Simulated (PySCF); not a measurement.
HNaO, charge +2, triplet, geometry from GFN2-xTB of the parent state (such geometries of metal compounds can be far from the true shape) (a state made from the parent by changing its charge; the spin is typed, not shown lowest).

PySCF was given this input:
```python
from pyscf import gto, scf, dft

mol = gto.M(
    atom='''
Na   -0.00000000   -0.00000000   -0.98015460
O     0.00000000    0.00000000    1.08981044
H     0.00000000    0.00000000    2.06321711
''',
    basis='6-31g',
    charge=2,
    spin=2,
    verbose=4,
)

mf = dft.UKS(mol)
mf.xc = 'm062x'
mf.kernel()
mf.analyze()
```

### Question
What does this run give for the number of basis functions, nuclear repulsion energy, total energy, <S^2>?

### Answer

- number of basis functions = 24
- nuclear repulsion energy = 28.7585 Eh
- total energy = -237.0404 Eh
- <S^2> = 2.005

These values belong to the state on which the SCF converged, which isn't shown to be the lowest.
